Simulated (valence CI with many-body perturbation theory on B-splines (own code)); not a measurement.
The numbers below are computed, except where a source is named.
## No XXXII: magnetic and hyperfine properties of the levels

Method: configuration interaction combined with many-body perturbation theory (CI+MBPT): three valence electrons over a frozen Dirac-Fock core [Xe] 4f14, a basis of 9 s, 9 p, 10 d, 8 f, 5 g, 3 h, 1 i functions for each j, with the one-electron correlation potential Σ1 (screened to all orders), the two-electron term Σ2, the three-electron term Σ3, Breit, model QED; selected single and double excitations, second order for the rest (own B-spline code, finite nucleus).

No measured spectrum was set against this ion. As an estimate, large intervals hold to a few tenths of a per cent, small ones and those within an open d or f shell to about a per cent. Only levels of the ground parity were solved; by the run's estimate the other parity begins above the list, which can be wrong where configurations are misplaced.

A/g_I is the dipole constant over the nuclear g factor μ/I (μ in nuclear magnetons, uniformly magnetised nucleus), B/Q the quadrupole constant per barn. Both hold the static response of the core; the bare values leave it out. Large factors of s and p1/2 electrons are usually good to 5 to 10 %; those of open d and f shells near neutrality can be off by tens of per cent, and small factors of p3/2, d and f electrons come from cancelling terms and can be off by a factor of two or in sign, in half-filled shells by more. B is blank for J = 1/2, where it vanishes, and for nearly pure S terms. Energies count from the lowest level.

Levels are named by their leading jj configuration (3d3/2^4 stands for four electrons in 3d with j = 3/2), which in mixed levels can hold well under half, so a name can repeat and another be missing. Letters in brackets count levels of one name in rising energy.

| Level | E (cm⁻¹) | g | A/g_I (MHz) | A/g_I bare | B/Q (MHz/b) | B/Q bare |
| --- | --- | --- | --- | --- | --- | --- |
| (5d3/2^3) J=3/2 | 0 | 0.736 | 24500 | 23200 | -18300 | -16900 |
| (5d3/2^2 5d5/2) J=5/2 [a] | 159130 | 1.061 | 12100 | 12900 | -9990 | -9370 |
| (5d3/2^2 5d5/2) J=3/2 | 171060 | 1.174 | 8570 | 10200 | -2690 | -2440 |
| (5d3/2^2 5d5/2) J=7/2 | 182440 | 1.042 | 13500 | 14300 | 7010 | 6160 |
| (5d3/2^2 5d5/2) J=9/2 | 182820 | 1.036 | 13900 | 14800 | 18500 | 16500 |
| (5d3/2^2 5d5/2) J=1/2 | 183010 | 1.811 | -16900 | -11400 |  |  |
| (5d3/2^2 5d5/2) J=5/2 [b] | 232790 | 1.234 | 6420 | 8500 | 29500 | 26700 |
| (5d3/2 5d5/2^2) J=7/2 [a] | 338120 | 1.132 | 8950 | 10100 | -3330 | -3150 |
| (5d3/2 5d5/2^2) J=9/2 | 349500 | 1.137 | 9540 | 10900 | 3850 | 3160 |
| (5d3/2 5d5/2^2) J=3/2 [a] | 358010 | 1.114 | 11100 | 12400 | -16800 | -15200 |
| (5d3/2 5d5/2^2) J=1/2 | 364380 | 1.520 | -8710 | -5650 |  |  |
| (5d3/2 5d5/2^2) J=5/2 [a] | 366120 | 1.316 | 697 | 2780 | 19800 | 18000 |
| (5d3/2 5d5/2^2) J=11/2 | 370390 | 1.088 | 11400 | 12400 | 35800 | 32600 |
| (5d3/2 5d5/2^2) J=5/2 [b] | 386680 | 1.088 | 12300 | 13500 | -7260 | -6620 |
| (5d3/2 5d5/2^2) J=7/2 [b] | 387690 | 1.088 | 11800 | 12900 | 7700 | 7250 |
| (5d3/2 5d5/2^2) J=3/2 [b] | 430260 | 0.873 | 21300 | 21300 | 23600 | 21600 |
| (5d5/2^3) J=9/2 | 528040 | 1.172 | 7240 | 8610 | 1950 | 1820 |
| (5d5/2^3) J=3/2 | 555080 | 1.154 | 7680 | 8900 | 1020 | 943 |
| (5d5/2^3) J=5/2 | 577680 | 1.174 | 7230 | 8630 | 1780 | 1660 |

Timing: the run behind this needed 76 s on one thread of Intel Xeon Platinum 8488C (Sapphire Rapids). The host was shared with other jobs.
